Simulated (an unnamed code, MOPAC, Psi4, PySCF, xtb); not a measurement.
Two geometries of SMILES [OH+]=S1(CCCC1)=O (charge +1), relaxed at B3LYP-D3(BJ)/def2-SVP with one dihedral held; other torsions can differ between them too.

Structure A

```
16

O     -2.2093     0.5827    -1.3769
S     -1.2326     0.3644    -0.3331
O     -1.6843     0.8827     1.1221
C      0.3713     1.2092    -0.5174
C      1.4115     0.0801    -0.3956
C      0.8161    -1.0603     0.4562
C     -0.5965    -1.3195    -0.0714
H     -2.0186     0.1822     1.7154
H      0.3305     1.7092    -1.4951
H      0.4082     1.9568     0.2875
H      1.6588    -0.2966    -1.3995
H      2.3383     0.4696     0.0468
H      0.7788    -0.7804     1.5211
H      1.4179    -1.9773     0.3812
H     -1.2847    -1.8759     0.5819
H     -0.6171    -1.7649    -1.0794
```

Structure B

```
16

O     -2.1604     0.6363    -1.3410
S     -1.1854     0.4088    -0.2989
O     -1.6760     0.9331     1.1396
C      0.4339     1.2240    -0.5039
C      1.4521     0.0737    -0.4101
C      0.8559    -1.0498     0.4631
C     -0.5736    -1.2837    -0.0301
H     -1.7352     0.2498     1.8341
H      0.3880     1.7363    -1.4750
H      0.5000     1.9622     0.3079
H      1.6603    -0.3125    -1.4193
H      2.4009     0.4434     0.0020
H      0.8529    -0.7640     1.5277
H      1.4380    -1.9787     0.3807
H     -1.2618    -1.8202     0.6396
H     -0.6231    -1.7367    -1.0337
```

Q: Which is lower in energy at the level the unnamed code with CCSD(T) on RHF/cc-pVDZ, frozen core // B3LYP-D3(BJ)/def2-SVP, and by how much?

A: A is lower, by 7.20 kJ/mol (dihedral O1–S2–O3–H8: 100° in A, 120° in B).

E(B) − E(A) in kJ/mol at the other levels, on the same two geometries: B3LYP/def2-TZVP // B3LYP-D3(BJ)/def2-SVP (Psi4) 5.36; B3LYP-D3(BJ)/def2-TZVP // B3LYP-D3(BJ)/def2-SVP (Psi4) 5.30; PBE/def2-TZVP // B3LYP-D3(BJ)/def2-SVP (Psi4) 5.52; PBE-D3(BJ)/def2-TZVP // B3LYP-D3(BJ)/def2-SVP (Psi4) 5.48; r2SCAN/def2-TZVP // B3LYP-D3(BJ)/def2-SVP (Psi4) 5.46; RHF/cc-pVDZ // B3LYP-D3(BJ)/def2-SVP (unnamed code) 6.06; MP2 on RHF/cc-pVDZ, frozen core // B3LYP-D3(BJ)/def2-SVP (unnamed code) 7.33; CCSD on RHF/cc-pVDZ, frozen core // B3LYP-D3(BJ)/def2-SVP (unnamed code) 6.97; AM1, restricted, heats of formation // B3LYP-D3(BJ)/def2-SVP (MOPAC) 1.43; PM7, restricted, heats of formation // B3LYP-D3(BJ)/def2-SVP (MOPAC) 2.92; GFN1-xTB // B3LYP-D3(BJ)/def2-SVP (xtb) 5.30; restricted B3LYP/6-31G*, spherical d, density fitting // B3LYP-D3(BJ)/def2-SVP (PySCF) 6.81; restricted Hartree-Fock/LANL2DZ, with its core potentials past Ne // B3LYP-D3(BJ)/def2-SVP (PySCF) 9.71; restricted Hartree-Fock/STO-3G // B3LYP-D3(BJ)/def2-SVP (PySCF) 8.85; restricted MP2 (frozen core)/3-21G // B3LYP-D3(BJ)/def2-SVP (PySCF) 11.30.
